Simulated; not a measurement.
Reaction (formal exchange of groups at a Te–Zn bond): `[CH3][Zn][Te]C` + `O[SiH2]F` → `C[Te][SiH](O)F` + `[CH3][ZnH]`

Isolated molecules relaxed with PBE0-D4/def2-TZVP; ΔE leaves out vibrations. CCSD(T)/CBS adds triple-zeta CCSD(T) − MP2 to the extrapolated MP2 energy (def2 sets, frozen cores). DFT in def2-TZVPP. B3LYP here is the variant with VWN-RPA as its local correlation; programs differ in this. def2 core potentials past Kr. For Te outer-core shells are correlated without core-valence functions, which leaves a few kJ/mol of doubt a bond. Scalar relativity is left out up to krypton. One conformer a species, not always the lowest.

```
         level  ΔE (kJ/mol)
     r2SCAN-D4         55.4
       PBE0-D4         56.8
      B3LYP-D4         59.4
CCSD/CBS(def2)         71.0
```

(1) What does CCSD(T)/CBS give? (Best estimate.)

Largest T1 diagnostic among the species: 0.014.

## Answers

(1) The calculation gave: +67.9 kJ/mol. The listed levels differ from it by -12.5, -11.1, -8.5, 3.1 kJ/mol.

In def2-TZVPP, CCSD(T) changes the Hartree–Fock value by −24.1 kJ/mol (the triples alone add −3.1 kJ/mol) and MP2 changes it by −22.5 kJ/mol. From PBE to PBE0 (25 % exact exchange), in def2-TZVPP and without D4, ΔE moves by +5.8 kJ/mol. The D4 term adds −8.4 kJ/mol with B3LYP and −4.5 kJ/mol with PBE0; it sums over pairs of atoms, weighted by their polarisabilities, and B3LYP, whose exchange is more repulsive, gets the larger term.

CCSD(T)/CBS has its own doubt, a few kJ/mol and more with outer-core shells, so smaller differences from it don't rank the levels.

Wall times of runs on species here (6 to 10 atoms): PBE0-D4/def2-TZVPP single point (4 runs), 1 to 3.1 s each; r2SCAN-D4/def2-TZVPP single point (4 runs), 1.9 to 5.5 s each; PBE0-D4/def2-TZVP relaxation (4 runs), 3.7 to 88 s each; CCSD(T)/def2-TZVPP single point (2 runs), 16 s to 4.9 min each. They ran on 2 to 4 threads of Arm Neoverse V2 or Intel Xeon Platinum 8488C (where recorded). Some hosts were shared, so the times are rough. The program was a development build.
